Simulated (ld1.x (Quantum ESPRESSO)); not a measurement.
# Building the RRKJ potential for B (revPBE, scalar-relativistic).

ld1.x (Quantum ESPRESSO) 7.5 input, shortened:

```
&input
   title='B', zed=5., rel=1, dft='REVPBE', iswitch=3,
   config='[He] 2s2 2p1 3d-2'
 /
 &inputp
   pseudotype=2, tm=.false., lloc=1,
   nlcc=.false.
 /
3
1S  1  0   2.00   0.00  0.40  0.40  0.0
3D  3  2  -2.00   0.30  2.50  2.50  0.0
2P  2  1   1.00   0.00  2.85  2.85  0.0
 &test
   configts(1)='1s2 2s2 2p1'
 /
```

Occupied shells without a wave of their own: 2s. They enter only through the test configuration that unscreens the potential.

**Question.** Does the generator finish with these settings?

**Answer.** Yes, a potential is produced.

**Question.** Tests: 1s2 2s2 2p0; 1s2 2s1 2p0; 1s2 2s0 2p0; 1s2 2s2 2p1.3; 1s2 2s1 2p1; 1s1 2s2 2p1; 1s2 2s1 2p2. Which has the largest error in its energy relative to the reference configuration, and how large is it?

**Answer.** 1s2 2s0 2p0, with -4790 meV (all-electron minus pseudo) on +71.12 eV.

A Bessel basis up to 400 Ry misses an occupied level by 0.04 Ry, so cutoffs and ghosts were not judged. The potential misses its own reference levels by up to 1.6 eV, so it is not fit for use.

The calculation behind this needed 2.5 s on one thread (processor not recorded).
